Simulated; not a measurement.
The numbers below are computed, except where a source is named.
Rf, configuration [Rn] 5f14 6d2 7s2.

Level of theory: Dirac Kohn-Sham, PBE, spin-unpolarised, spherical densities, point nucleus; open shells are shared between the two j in proportion to 2j + 1 (a radial shooting solver on a logarithmic mesh with Libxc functionals).

Energy parts (hartree):
total: -38778.9484
kinetic: 52042.7729
electron-nucleus: -104371.5845
Hartree: 14156.7453
exchange-correlation: -606.8822

Orbitals (lengths in bohr, moments of r in powers of bohr; <r^-3> diverges for s and p1/2):
orbital,occ.,eigenvalue (hartree),<r>,<r^-3>,<1/r>
1s1/2,2,-5798.494,0.01119,-,158.3
2s1/2,2,-1137.532,0.04609,-,41.24
2p1/2,2,-1099.919,0.03659,-,40.98
2p3/2,4,-834.9373,0.04864,55700,26.31
3s1/2,2,-297.8582,0.1211,-,14.67
3p1/2,2,-280.9992,0.1129,-,14.52
3p3/2,4,-217.9983,0.1344,14600,10.61
3d3/2,4,-193.1221,0.1151,2630,10.51
3d5/2,6,-181.4592,0.1211,1863,9.847
4s1/2,2,-81.15018,0.2607,-,6.267
4p1/2,2,-73.33802,0.2574,-,6.135
4p3/2,4,-55.93591,0.2977,4121,4.802
4d3/2,4,-44.12020,0.2904,715.3,4.632
4d5/2,6,-41.11984,0.3016,490.4,4.396
4f5/2,6,-25.55500,0.2827,129.6,4.168
4f7/2,8,-24.70253,0.2880,119.0,4.079
5s1/2,2,-19.21011,0.5249,-,2.859
5p1/2,2,-15.92839,0.5389,-,2.738
5p3/2,4,-11.26700,0.6224,1095,2.222
5d3/2,4,-6.59451,0.6732,165.6,2.006
5d5/2,6,-5.91619,0.7008,111.0,1.908
5f5/2,6,-0.68890,0.9299,17.49,1.426
5f7/2,8,-0.57941,0.9605,15.54,1.382
6s1/2,2,-2.83076,1.142,-,1.196
6p1/2,2,-1.81735,1.261,-,1.068
6p3/2,4,-1.06573,1.541,160.5,0.8400
6d3/2,0.8,-0.09951,2.661,8.612,0.4973
6d5/2,1.2,-0.06749,2.999,4.822,0.4444
7s1/2,2,-0.21623,3.277,-,0.3847

The highest occupied level is 6d5/2 at -1.836 eV. Summed over all electrons, <r^2> = 89.12 bohr^2, which gives a Langevin (diamagnetic) susceptibility term of -70.6 x 10^-6 cm^3/mol. The density falls to 0.001 e/bohr^3 at r = 4.99 bohr.

Time and hardware: the run behind this took 0.21 s on one thread (processor not recorded).
